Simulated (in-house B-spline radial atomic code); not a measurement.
Spin-orbit splittings of orbital energies (j = l + 1/2 less j = l - 1/2) and ratios of mean radii (lower j over upper j) along the 29-electron series, configuration [Ar] 3d10 4s1. Computed with a radial B-spline atomic code at the basis-set limit: Dirac-Hartree-Fock, average of the configuration, finite nuclei.

```csv
ion,Z,splitting of 2p (eV),radius ratio of 2p,splitting of 3d (eV),radius ratio of 3d,splitting of 3p (eV),radius ratio of 3p
Pt49+,78,1740.51,0.8762,87.656,0.97408,405.53,0.92538
Au50+,79,1847.86,0.87261,93.194,0.97338,432.21,0.92323
Hg51+,80,1960.75,0.86894,98.994,0.97267,460.34,0.92103
Tl52+,81,2079.43,0.8652,105.07,0.97195,489.98,0.91879
Pb53+,82,2204.16,0.86139,111.42,0.97122,521.22,0.91649
Bi54+,83,2335.23,0.8575,118.05,0.97048,554.12,0.91415
Po55+,84,2472.93,0.85354,124.99,0.96972,588.76,0.91175
At56+,85,2617.57,0.84949,132.23,0.96896,625.24,0.9093
Rn57+,86,2769.42,0.84537,139.79,0.96819,663.61,0.9068
Fr58+,87,2928.91,0.84116,147.67,0.9674,704,0.90425
Ra59+,88,?,?,?,?,?,?
Ac60+,89,3272.14,0.83248,164.46,0.9658,791.19,0.89895
Th61+,90,?,?,?,?,?,?
Pa62+,91,3650.28,0.82345,182.66,0.96416,887.62,0.89342
U63+,92,3853.39,0.81881,192.32,0.96332,939.55,0.89057
Np64+,93,4066.77,0.81405,202.36,0.96247,994.2,0.88764
Pu65+,94,?,?,?,?,?,?
Am66+,95,4525.31,0.80427,223.66,0.96074,1111.94,0.88159
```

(1) Fill in the row of Ra59+.

(2) Fill in the row of Th61+.

(3) Fill in the row of Pu65+.

(4) With what power of Z does the column «splitting of 3d (eV)» change over this range?

Results:

(1) splitting of 2p (eV): 3096.34; radius ratio of 2p: 0.83687; splitting of 3d (eV): 155.89; radius ratio of 3d: 0.96661; splitting of 3p (eV): 746.49; radius ratio of 3p: 0.90163.

(2) splitting of 2p (eV): 3456.58; radius ratio of 2p: 0.82802; splitting of 3d (eV): 173.37; radius ratio of 3d: 0.96499; splitting of 3p (eV): 838.18; radius ratio of 3p: 0.89622.

(3) splitting of 2p (eV): 4290.44; radius ratio of 2p: 0.80921; splitting of 3d (eV): 212.81; radius ratio of 3d: 0.96161; splitting of 3p (eV): 1051.58; radius ratio of 3p: 0.88465.

(4) A fit of the logarithm of its size against log Z from Z = 78 to 95 has slope 4.75. An unscreened hydrogenic electron would give 4 at low Z; screening and relativity both raise the apparent power.

Timing: 18 timed runs behind this took 0.41 to 1 s of wall time each (median 0.62 s), on one thread (processor not recorded).
